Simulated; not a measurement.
All-electron atom: Re IV in [Kr] 4d10 4f14 5s2 5p4 5d4 6d2 (not the ground configuration).

All-electron calculation, Dirac Kohn-Sham, PBE, spin-unpolarised, spherical densities, finite nucleus; open shells are shared between the two j in proportion to 2j + 1; Fermi nuclear charge, rms radius 5.3698 fm. Program: a radial shooting solver on a logarithmic mesh with Libxc functionals.

Energy parts (eV):
total: -454642.86
kinetic: 513868.55
electron-nucleus: -1133651.23
Hartree: 174146.74
exchange-correlation: -9006.92

Orbitals (lengths in bohr, moments of r in powers of bohr; r(max) is where P^2 peaks):
orbital     occ.  eigenvalue (eV)   r(max)      <r>       <r^4>      <r^2>
1s1/2          2        -71585.13  0.01124  0.01804   5.462e-07  0.0004481
2s1/2          2        -12445.86  0.06473  0.07559  0.00008127   0.006819
2p1/2          2        -11913.89  0.04802  0.06246  0.00004880   0.004859
2p3/2          4        -10474.14  0.05496  0.07054  0.00007194   0.006057
3s1/2          2        -2920.234   0.1822   0.1969    0.002992    0.04448
3p1/2          2        -2682.131   0.1705   0.1870    0.002633    0.04075
3p3/2          4        -2369.456   0.1847   0.2019    0.003509    0.04730
3d3/2          4        -1968.612   0.1445   0.1765    0.002371    0.03659
3d5/2          6        -1900.730   0.1485   0.1811    0.002588    0.03838
4s1/2          2        -649.5844   0.4131   0.4405     0.06977     0.2193
4p1/2          2        -550.1193   0.4125   0.4450     0.07585     0.2256
4p3/2          4        -477.1965   0.4423   0.4783      0.1009     0.2603
4d3/2          4        -313.6498   0.4382   0.4931      0.1276     0.2818
4d5/2          6        -300.1665   0.4476   0.5044      0.1394     0.2946
5s1/2          2        -133.2727   0.9322    1.018       1.942      1.161
5p1/2    1.33333        -102.3041   0.9916    1.102       2.758      1.366
4f5/2          6         -94.0712   0.4142   0.5696      0.3475     0.3999
4f7/2          8         -91.5328   0.4190   0.5777      0.3689     0.4116
5p3/2    2.66667         -90.3622    1.068    1.187       3.709      1.586
5d3/2        1.6         -47.5695    1.284    1.497       10.41      2.561
5d5/2        2.4         -46.1400    1.313    1.531       11.37      2.678
6d3/2        0.8         -17.2010    3.526    3.753       346.1      15.70
6d5/2        1.2         -16.9502    3.579    3.803       364.4      16.12

The highest occupied level is 6d5/2 at -16.950 eV. Summed over all electrons, <r^2> = 62.10 bohr^2, which gives a Langevin (diamagnetic) susceptibility term of -49.2 x 10^-6 cm^3/mol.

Time and hardware: the calculation behind this needed 0.24 s (wall time) on one thread (processor not recorded).
